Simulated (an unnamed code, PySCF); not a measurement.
C₄H₅F, SMILES C1C=C[C@@H]1F. Atoms are numbered in the order given.

```xyz
10

F     -1.5239     0.6655     0.4287
C     -0.5280     0.1845    -0.3768
C      0.8440     0.7779    -0.2017
C      1.4001    -0.4141     0.0635
C      0.0934    -1.1717     0.0529
H     -0.9007     0.1921    -1.4168
H      1.2303     1.7930    -0.3188
H      2.4337    -0.7442     0.2003
H     -0.0071    -2.0141    -0.6519
H     -0.2673    -1.4848     1.0448
```
Charge 0, spin multiplicity 1.

Geometry: PBE0-D3(BJ)/def2-SVP. The structure was generated by enumeration; whether it is a known compound was not checked.

Two levels are set side by side: PBE-D3(BJ)/def2-SVP (unnamed code) and PBE0-D3(BJ)/def2-SVP (unnamed code). Each level has its own optimised geometry; the coordinates shown are those of the second. Frequencies come from the Hessian of PySCF at each geometry. Differences are taken from unrounded values.

```
quantity                            PBE0-D3(BJ)  PBE-D3(BJ)  PBE-D3(BJ) minus PBE0-D3(BJ)
----------------------------------  -----------  ----------  ----------------------------
mean bond length (Å)                      1.277       1.287                         0.010
bond F1–C2 (Å)                            1.368       1.384                         0.016
bond C2–C3 (Å)                            1.505       1.514                         0.009
bond C2–C5 (Å)                            1.552       1.566                         0.014
bond C3–C4 (Å)                            1.342       1.354                         0.012
bond C4–C5 (Å)                            1.510       1.518                         0.008
bond C2–H6 (Å)                            1.105       1.115                         0.010
bond C3–H7 (Å)                            1.092       1.101                         0.008
bond C4–H8 (Å)                            1.094       1.102                         0.008
bond C5–H9 (Å)                            1.103       1.111                         0.009
bond C5–H10 (Å)                           1.101       1.109                         0.008
highest harmonic wavenumber (cm⁻¹)         3245        3149                           -96
mean harmonic wavenumber (cm⁻¹)            1457        1403                           -54
zero-point energy (kcal/mol)              50.00       48.15                         -1.85
```

GGA bonds tend to be longer and softer than those of functionals with exact exchange. Differences between two approximate levels are no errors against the true value.
